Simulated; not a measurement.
Consider the ligand exchange at the Al–C bond: `[CH3][Al]([Br])[Br]` + HCl → `[Cl][Al]([Br])[Br]` + CH₄.

Calculated with an electronic-structure code (gas phase, PBE0-D4/def2-TZVP geometries, no zero-point term in ΔE). CCSD(T)/CBS adds triple-zeta CCSD(T) − MP2 to the extrapolated MP2 energy (def2 sets, frozen cores). This one scheme is used for every species. Functionals use def2-TZVPP. For Br outer-core shells are correlated without core-valence functions, which leaves a few kJ/mol of doubt a bond. Scalar relativity is left out up to krypton.

| level | ΔE (kJ/mol) |
| --- | --- |
| BHLYP-D4 | -157.3 |
| ωB97M-V | -148.5 |
| revPBE | -145.1 |
| r2SCAN | -153.5 |
| r2SCANh | -153.8 |
| HF/def2-SVP | -168.7 |
| CCSD(T)/def2-SVP | -158.4 |
| SCS-MP2/def2-TZVPP | -153.1 |

Q: What does CCSD(T)/CBS give? (Best estimate.)

A: The calculation gave: -151.2 kJ/mol. The listed levels differ from it by -6.1, 2.7, 6.1, -2.3, -2.6, -17.5, -7.2, -1.9 kJ/mol.

Largest T1 diagnostic among the species: 0.007.

From BLYP to BHLYP (50 % exact exchange), in def2-TZVPP and without D4, ΔE moves by −8.0 kJ/mol. At CCSD(T), def2-SVP lies −7.2 kJ/mol from the extrapolated value and def2-TZVPP +3.0 kJ/mol.

CCSD(T)/CBS has its own doubt, a few kJ/mol and more with outer-core shells, so smaller differences from it don't rank the levels.

Wall-clock times of runs on species here (2 to 7 atoms): BHLYP-D4/def2-TZVPP single point (4 runs), 0.25 to 6 s each; PBE0-D4/def2-TZVP vibrational analysis (4 runs), 1.5 s to 5 min each. They ran on 2 to 4 threads (processor not recorded). The program was a development build.
